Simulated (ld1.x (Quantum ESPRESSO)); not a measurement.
Varying the TM semilocal potential for Pu (Z = 94)

Base potential:

* Element: Pu (Z = 94)
* Generator: ld1.x (Quantum ESPRESSO) 7.5
* Type: norm-conserving Troullier–Martins (semilocal form)
* Functional: LDA (PZ)
* Relativity: scalar-relativistic
* Frozen core: [Rn]
* Valence charge: 8
* Reference configuration: 5f5 6d1 7s2 7p0
* Partial waves: 7p (bound, empty): rc 3.95 bohr; 6d (bound): rc 2.50 bohr; 5f (bound): rc 1.75 bohr; 7s (bound): rc 2.80 bohr
* Local potential: the s channel
* Core correction: a·sin(br)/r model core inside 1.10 bohr

Cutoffs, loose and tight: the cutoffs (Ry, on a coarse ladder) from which the occupation-weighted sum of valence levels, in a spherical-Bessel basis at the reference potential, stays within 10 and 1 mRy of its value at 400 Ry. They do not see the model core or the augmentation charge, which bear on the density cutoff. Test errors are all-electron minus pseudo excitation energies from the reference, over the configurations 5f6 6d0 7s2 7p0; 5f6 6d0 7s1 7p0; 5f6 6d0 7s0 7p0; 5f6 6d0 7s1.5 7p0; 5f5 6d1 7s1 7p0; 5f6 6d0 7s0 7p2; 5f4 6d0 7s0 7p0 (two spin-polarised tests are not counted in the largest error). A dash means not determined; rows that change the core or the reference have their own tests.

In the semilocal form every listed channel keeps its own potential, so the choice of the local channel does not act on these tests. It acts once the file is put into the separable form.

A semilocal file is local in each channel, so a ghost entry of none says nothing of the separable form that plane-wave codes build from it.

| change | outcome | cutoff, loose | cutoff, tight | bound ghosts | largest test error (meV) |
| --- | --- | --- | --- | --- | --- |
| base | generated | 100 Ry | 110 Ry | none | -1737 |
| wave 6d (bound): rc 2.50 bohr becomes 6d (bound): rc 1.76 bohr | generated | 100 Ry | 110 Ry | none | -1751 |
| functional PBE | generated | 100 Ry | 110 Ry | none | -1717 |
| wave 7p (bound): rc 3.95 bohr becomes 7p (bound): rc 5.52 bohr | generated | 100 Ry | 110 Ry | none | -1737 |
| core correction a·sin(br)/r model core inside 1.94 bohr | generated | 100 Ry | 110 Ry | none | -1688 |

Q: What comes out with this change to the base: type PAW, which also changes the form from semilocal to separable; waves now 7s (bound): rcut 2.45, rcutus 2.80 bohr; 7s channel at 0.05 Ry: rcut 2.45, rcutus 2.80 bohr; 7p (bound): rcut 3.45, rcutus 3.95 bohr; 7p channel at 0.3 Ry: rcut 3.45, rcutus 3.95 bohr; 6d (bound): rcut 2.15, rcutus 2.50 bohr; 6d channel at 0.35 Ry: rcut 2.15, rcutus 2.50 bohr; 5f (bound): rcut 1.50, rcutus 1.75 bohr; 5f channel at 0.05 Ry: rcut 1.50, rcutus 1.75 bohr; local potential all-electron potential smoothed inside 2.30 bohr (lloc = -2); augmentation GAUSS, radius 1.65 bohr?

A: outcome: failed: new_paw_hamiltonian: negative rho. Cause: the pseudo-density turned negative during the self-consistent test, most likely because a state had been found with a wrong node count and its wave set to zero before.

Q: What comes out with this change to the base: all radii but the core radius scaled by about 0.86 (s 2.40, p 3.38, d 2.14, f 1.50 bohr)?

A: outcome: generated; cutoff, loose: 110 Ry; cutoff, tight: 140 Ry; bound ghosts: none; largest test error (meV): -2007.

Q: What comes out with this change to the base: wave 5f (bound): rc 1.75 bohr becomes 5f (bound): rc 2.52 bohr?

A: outcome: generated; cutoff, loose: 60 Ry; cutoff, tight: 70 Ry; bound ghosts: none; largest test error (meV): -1644.

Time and hardware: 8 timed runs behind this (1 unconverged or failed) lasted 1 to 3.9 s of wall time each (median 3.8 s), on one thread (processor not recorded).
